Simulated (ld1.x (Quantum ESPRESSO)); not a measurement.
**actinium (Ac): excitation energies, all-electron against TM**

ld1.x (Quantum ESPRESSO) 7.5 input, shortened:

```
&input
   title='Ac', zed=89., rel=1, dft='PBE', iswitch=3,
   config='[Rn] 5f-2 6d1 7s2 7p0'
 /
 &inputp
   pseudotype=2, tm=.true., lloc=1,
   nlcc=.true., new_core_ps=.true., rcore=1.90
 /
4
7S  1  0   2.00   0.00  3.60  3.60  0.0
6D  3  2   1.00   0.00  3.35  3.35  0.0
5F  4  3  -2.00  -0.05  3.40  3.40  0.0
7P  2  1   0.00   0.00  4.20  4.20  0.0
 &test
   configts(1)='6d1 7s2 7p0'
 /
```

Energies are relative to the spin-unpolarised reference configuration 6d1 7s2 7p0; without spin polarisation the order of configurations can differ from experiment.

Problem. Give the all-electron excitation energy and the error of the potential for: 6d1 7s1 7p0; 6d1 7s0 7p0; 6d1 7s1.5 7p0; 6d1 7s0 7p1; 6d1.5 7s1.5 7p0; 6d1 7s1 7p1; 6d1 7s0 7p2.

Solution.

```json
{"valence configuration": "6d1 7s1 7p0", "charge": "+1", "ΔE all-electron (eV)": "6.259", "error AE − PS (meV)": "+1.9"}
{"valence configuration": "6d1 7s0 7p0", "charge": "+2", "ΔE all-electron (eV)": "17.509", "error AE − PS (meV)": "-99"}
{"valence configuration": "6d1 7s1.5 7p0", "charge": "+0.5", "ΔE all-electron (eV)": "2.538", "error AE − PS (meV)": "+0.8"}
{"valence configuration": "6d1 7s0 7p1", "charge": "+1", "ΔE all-electron (eV)": "9.819", "error AE − PS (meV)": "-39"}
{"valence configuration": "6d1.5 7s1.5 7p0", "charge": "0", "ΔE all-electron (eV)": "0.859", "error AE − PS (meV)": "-8.1"}
{"valence configuration": "6d1 7s1 7p1", "charge": "0", "ΔE all-electron (eV)": "2.840", "error AE − PS (meV)": "-6.6"}
{"valence configuration": "6d1 7s0 7p2", "charge": "0", "ΔE all-electron (eV)": "5.823", "error AE − PS (meV)": "-46"}
```

Levels in the configuration 6d1 7s1.5 7p0:

```json
{"level": "6d", "all-electron (eV)": "-4.748", "pseudo (eV)": "-4.726"}
{"level": "7s", "all-electron (eV)": "-6.238", "pseudo (eV)": "-6.232"}
```

Note: ghost state, extra bound levels that the all-electron valence spectrum of the same l lacks: s at -0.17 eV. A true bound ghost makes a file unfit for plane-wave use.

The run behind this needed 2.2 s of wall time on one thread (processor not recorded).
